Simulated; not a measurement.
Reactions of C2H7FInNO (`C[N](C)[In]([OH])[F]`).

Gas-phase electronic energies from the program, PBE0-D4/def2-TZVP geometries. CBS: MP2 limit from def2 TZ/QZ plus the TZ coupled-cluster correction, frozen cores. DFT in def2-TZVPP. Elements past krypton have def2 core potentials. For Br, In, Sb, Sn, Ti outer-core shells are correlated without core-valence functions, which leaves a few kJ/mol of doubt a bond. Scalar relativity is left out up to krypton. Each species was taken in one conformer, which may not be the lowest.

```json
{"reaction": "`C[N](C)[In]([OH])[F]` + `[NH2][Ti]([NH2])([NH2])[F]` → `[OH][In]([F])[F]` + `C[N](C)[Ti]([NH2])([NH2])[NH2]`", "PBE0-D4 (kJ/mol)": "70", "HF/CBS(def2) (kJ/mol)": "78", "PBE-D4 (kJ/mol)": "67", "CCSD/CBS(def2) (kJ/mol)": "71"}
{"reaction": "`C[N](C)[In]([OH])[F]` + `C[SiH](S)CS` → `C[N](C)[In]([F])[SH]` + `C[SiH](O)CS`", "PBE0-D4 (kJ/mol)": "-103", "HF/CBS(def2) (kJ/mol)": "-120", "PBE-D4 (kJ/mol)": "-95", "CCSD/CBS(def2) (kJ/mol)": "-105"}
{"reaction": "`C[N](C)[In]([OH])[F]` + `N[SiH2]OC=O` → `C[N](C)[In]([NH2])[OH]` + `O=CO[SiH2]F`", "PBE0-D4 (kJ/mol)": "-15", "HF/CBS(def2) (kJ/mol)": "-19", "PBE-D4 (kJ/mol)": "-11", "CCSD/CBS(def2) (kJ/mol)": "-24"}
{"reaction": "`C[N](C)[In]([OH])[F]` + `N[SiH](F)S` → `[OH][In]([F])[SH]` + `CN(C)[SiH](N)F`", "PBE0-D4 (kJ/mol)": "-96", "HF/CBS(def2) (kJ/mol)": "-108", "PBE-D4 (kJ/mol)": "-90", "CCSD/CBS(def2) (kJ/mol)": "-92"}
{"reaction": "`C[N](C)[In]([OH])[F]` + `C[SiH]1[AlH][SiH2]1` → `C[N](C)[InH][OH]` + `FC[SiH]1[AlH][SiH2]1`", "PBE0-D4 (kJ/mol)": "157", "HF/CBS(def2) (kJ/mol)": "164", "PBE-D4 (kJ/mol)": "155", "CCSD/CBS(def2) (kJ/mol)": "169"}
{"reaction": "`C[N](C)[In]([OH])[F]` + `[SbH3]` → `[OH][InH][F]` + `C[N](C)[SbH2]`", "PBE0-D4 (kJ/mol)": "30", "HF/CBS(def2) (kJ/mol)": "34", "PBE-D4 (kJ/mol)": "27", "CCSD/CBS(def2) (kJ/mol)": "33"}
{"reaction": "`C[N](C)[In]([OH])[F]` + `[OH][Sn]([OH])([OH])[Cl]` → `C[N](C)[In]([OH])[Cl]` + `[OH][Sn]([OH])([OH])[F]`", "PBE0-D4 (kJ/mol)": "-27", "HF/CBS(def2) (kJ/mol)": "-34", "PBE-D4 (kJ/mol)": "-23", "CCSD/CBS(def2) (kJ/mol)": "-28"}
{"reaction": "`C[N](C)[In]([OH])[F]` + `[F][Sn][Br]` → `[OH][In]([F])[Br]` + `C[N](C)[Sn][F]`", "PBE0-D4 (kJ/mol)": "-29", "HF/CBS(def2) (kJ/mol)": "-27", "PBE-D4 (kJ/mol)": "-29", "CCSD/CBS(def2) (kJ/mol)": "-24"}
```

(1) Give the CCSD(T)/CBS values in the same order. (Best estimate.)

Largest T1 diagnostic: 0.024, for `[NH2][Ti]([NH2])([NH2])[F]`.

Results:

(1) Computed: 64, -102, -24, -89, 169, 32, -27, -27 kJ/mol.

Wall times of runs on species here (3 to 19 atoms): PBE-D4/def2-TZVPP single point (25 runs), 0.4 to 39 s each on 2 to 4 threads, plus one NVIDIA H100 GPU for 7 of the runs; PBE0-D4/def2-TZVPP single point (25 runs), 0.35 to 6.5 s each on 2 to 4 threads, plus one NVIDIA H100 GPU for 7 of the runs; CCSD(T)/def2-TZVPP single point (25 runs), 4.3 s to 9.8 min each on 2 to 4 threads, plus one NVIDIA H100 GPU for 9 of the runs; PBE0-D4/def2-TZVP vibrational analysis (15 runs), 3.5 s to 7.6 min each on 2 to 4 threads, plus one NVIDIA H100 GPU for 2 of the runs. They ran on various AMD EPYC, Arm Neoverse and Intel Xeon processors (where recorded). Some hosts and some GPUs were shared with other jobs. The program was a development build.
